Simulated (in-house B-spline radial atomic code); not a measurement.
Inner levels of bohrium as electrons are removed. A shift is the extra binding of the orbital against the neutral atom ([Rn] 5f14 6d5 7s2). The density at the nucleus is averaged over the nuclear charge. Computed with an all-electron radial atomic-structure program (B-spline basis): Dirac-Hartree-Fock, average of the configuration, finite nuclei.

For ions that NIST doesn't list, the configuration is carried over from the isoelectronic series.

```json
{"ion": "Bh88+", "configuration": "[Ar] 3d1", "shift of 1s1/2 (eV)": "8487.29", "radius of 1s1/2 (bohr)": "0.010694", "Σ<r²> (bohr²)": "0.15278", "change of density at nucleus (bohr⁻³)": "-195100"}
{"ion": "Bh89+", "configuration": "[Ne] 3s2 3p6", "shift of 1s1/2 (eV)": "8779.57", "radius of 1s1/2 (bohr)": "0.010694", "Σ<r²> (bohr²)": "0.13897", "change of density at nucleus (bohr⁻³)": "-186140"}
{"ion": "Bh90+", "configuration": "[Ne] 3s2 3p5", "shift of 1s1/2 (eV)": "9109.55", "radius of 1s1/2 (bohr)": "0.010693", "Σ<r²> (bohr²)": "0.12287", "change of density at nucleus (bohr⁻³)": "-199838"}
{"ion": "Bh91+", "configuration": "[Ne] 3s2 3p4", "shift of 1s1/2 (eV)": "9441.92", "radius of 1s1/2 (bohr)": "0.010692", "Σ<r²> (bohr²)": "0.107", "change of density at nucleus (bohr⁻³)": "-213791"}
{"ion": "Bh92+", "configuration": "[Ne] 3s2 3p3", "shift of 1s1/2 (eV)": "9776.71", "radius of 1s1/2 (bohr)": "0.01069", "Σ<r²> (bohr²)": "0.091335", "change of density at nucleus (bohr⁻³)": "-228005"}
{"ion": "Bh93+", "configuration": "[Ne] 3s2 3p2", "shift of 1s1/2 (eV)": "10113.9", "radius of 1s1/2 (bohr)": "0.010689", "Σ<r²> (bohr²)": "0.07589", "change of density at nucleus (bohr⁻³)": "-242484"}
{"ion": "Bh94+", "configuration": "[Ne] 3s2 3p1", "shift of 1s1/2 (eV)": "10453.5", "radius of 1s1/2 (bohr)": "0.010687", "Σ<r²> (bohr²)": "0.060656", "change of density at nucleus (bohr⁻³)": "-257231"}
{"ion": "Bh95+", "configuration": "[Ne] 3s2", "shift of 1s1/2 (eV)": "10795.5", "radius of 1s1/2 (bohr)": "0.010686", "Σ<r²> (bohr²)": "0.04563", "change of density at nucleus (bohr⁻³)": "-272252"}
{"ion": "Bh96+", "configuration": "[Ne] 3s1", "shift of 1s1/2 (eV)": "11142.4", "radius of 1s1/2 (bohr)": "0.010685", "Σ<r²> (bohr²)": "0.031894", "change of density at nucleus (bohr⁻³)": "-670260"}
{"ion": "Bh97+", "configuration": "[He] 2s2 2p6", "shift of 1s1/2 (eV)": "11491.4", "radius of 1s1/2 (bohr)": "0.010684", "Σ<r²> (bohr²)": "0.018314", "change of density at nucleus (bohr⁻³)": "-1.07372e+06"}
{"ion": "Bh98+", "configuration": "[He] 2s2 2p5", "shift of 1s1/2 (eV)": "12295.6", "radius of 1s1/2 (bohr)": "0.010678", "Σ<r²> (bohr²)": "0.015942", "change of density at nucleus (bohr⁻³)": "-1.1283e+06"}
{"ion": "Bh99+", "configuration": "[He] 2s2 2p4", "shift of 1s1/2 (eV)": "13106.2", "radius of 1s1/2 (bohr)": "0.010672", "Σ<r²> (bohr²)": "0.013616", "change of density at nucleus (bohr⁻³)": "-1.18409e+06"}
{"ion": "Bh100+", "configuration": "[He] 2s2 2p3", "shift of 1s1/2 (eV)": "13923.1", "radius of 1s1/2 (bohr)": "0.010666", "Σ<r²> (bohr²)": "0.011336", "change of density at nucleus (bohr⁻³)": "-1.24112e+06"}
{"ion": "Bh101+", "configuration": "[He] 2s2 2p2", "shift of 1s1/2 (eV)": "14746.4", "radius of 1s1/2 (bohr)": "0.01066", "Σ<r²> (bohr²)": "0.0090995", "change of density at nucleus (bohr⁻³)": "-1.2994e+06"}
{"ion": "Bh102+", "configuration": "[He] 2s2 2p1", "shift of 1s1/2 (eV)": "15576.1", "radius of 1s1/2 (bohr)": "0.010653", "Σ<r²> (bohr²)": "0.0069069", "change of density at nucleus (bohr⁻³)": "-1.35898e+06"}
{"ion": "Bh103+", "configuration": "[He] 2s2", "shift of 1s1/2 (eV)": "16412.3", "radius of 1s1/2 (bohr)": "0.010647", "Σ<r²> (bohr²)": "0.0047569", "change of density at nucleus (bohr⁻³)": "-1.41988e+06"}
{"ion": "Bh104+", "configuration": "[He] 2s1", "shift of 1s1/2 (eV)": "17225.5", "radius of 1s1/2 (bohr)": "0.010646", "Σ<r²> (bohr²)": "0.0025262", "change of density at nucleus (bohr⁻³)": "-2.92902e+06"}
{"ion": "Bh105+", "configuration": "1s2", "shift of 1s1/2 (eV)": "18043.7", "radius of 1s1/2 (bohr)": "0.01064", "Σ<r²> (bohr²)": "0.00032639", "change of density at nucleus (bohr⁻³)": "-4.46104e+06"}
{"ion": "Bh106+", "configuration": "1s1", "shift of 1s1/2 (eV)": "20540.3", "radius of 1s1/2 (bohr)": "0.010584", "Σ<r²> (bohr²)": "0.00016147", "change of density at nucleus (bohr⁻³)": "-1.15907e+07"}
```

Time and hardware: 20 timed runs behind this needed 0.1 to 2.6 s of wall time each (median 0.35 s), on one thread (processor not recorded).
